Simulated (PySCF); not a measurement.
## Polarisability and C₆ of At⁻ (astatine, charge -1)

[Rn], closed-shell 1S. Computed with PySCF 2.14 in aug-cc-pwCVTZ-DK3 with one added diffuse shell each of s, d, f type (12s10p9d6f1g, 138 functions), with the spin-free X2C one-electron Hamiltonian (Gaussian nucleus). Coupled (time-dependent) response in atomic units; α is the mean over directions.

```tsv
method	mean α (bohr³)	C₆ (like pair)	S(−4)
PBE0	85.73	1341	2446
```

S(−4) is the Cauchy moment in α(ω) = α(0) + S(−4) ω² + …

α(iu) at PBE0:

```json
{"u (hartree)": "0", "α(iu) (bohr³)": "85.73"}
{"u (hartree)": "0.0500", "α(iu) (bohr³)": "80.26"}
{"u (hartree)": "0.100", "α(iu) (bohr³)": "68.85"}
{"u (hartree)": "0.200", "α(iu) (bohr³)": "48.10"}
{"u (hartree)": "0.300", "α(iu) (bohr³)": "34.60"}
{"u (hartree)": "0.500", "α(iu) (bohr³)": "20.13"}
{"u (hartree)": "0.750", "α(iu) (bohr³)": "12.07"}
{"u (hartree)": "1.00", "α(iu) (bohr³)": "8.192"}
{"u (hartree)": "1.50", "α(iu) (bohr³)": "4.685"}
{"u (hartree)": "2.00", "α(iu) (bohr³)": "3.142"}
{"u (hartree)": "3.00", "α(iu) (bohr³)": "1.762"}
{"u (hartree)": "5.00", "α(iu) (bohr³)": "0.8022"}
```

For an ion, C₆ is the dispersion term alone; charge-induced terms of lower order in 1/R come first.

Spin-orbit coupling, which splits the p, d and f shells strongly at this Z, is absent.
